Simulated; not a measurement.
`FC(F)(F)COB(Cl)Cl` + ethanol → `CCOC(F)(F)F` + `COB(Cl)Cl`  (substitution at a C–C bond)

Calculated with an electronic-structure code (gas phase, PBE0-D4/def2-TZVP geometries, no zero-point term in ΔE). CBS: MP2 limit from def2 TZ/QZ plus the TZ coupled-cluster correction, frozen cores. DFT in def2-TZVPP. One conformer a species, not always the lowest.

| species | BHLYP energy (Eh) |
| --- | --- |
| `FC(F)(F)COB(Cl)Cl` | -1397.59460 |
| `CCO` | -155.01447 |
| `CCOC(F)(F)F` | -492.09301 |
| `COB(Cl)Cl` | -1060.52498 |

**Question.** Work out ΔE.

**Answer.** ΔE = (-492.09301) + (-1060.52498) − (-1397.59460) − (-155.01447) = -0.00892 Eh = -23.4 kJ/mol. CCSD(T)/CBS gives -13.7 kJ/mol.

Largest T1 diagnostic among the species: 0.012.

Leaving LDA and LC-ωPBE aside and taking each functional with its dispersion term where it has one, the values, not all of them listed here, spread over 9.1 kJ/mol, from r2SCAN0-D4 to revPBE-D4. LDA lies −3.1 kJ/mol from PBE without D4. At CCSD(T), def2-SVP lies −14.4 kJ/mol from the extrapolated value and def2-TZVPP −2.3 kJ/mol. In def2-TZVPP, CCSD(T) changes the Hartree–Fock value by +13.5 kJ/mol (the triples alone add +0.6 kJ/mol) and MP2 changes it by +14.3 kJ/mol.

Wall-clock times of runs on species here: PBE0-D4/def2-TZVP vibrational analysis (4 runs), 63 s to 2.5 min each. They ran on 2 to 4 threads of AMD EPYC 7R13 (where recorded), plus one NVIDIA H100 GPU for 2 of the runs. Some shared hosts and GPUs; development build.
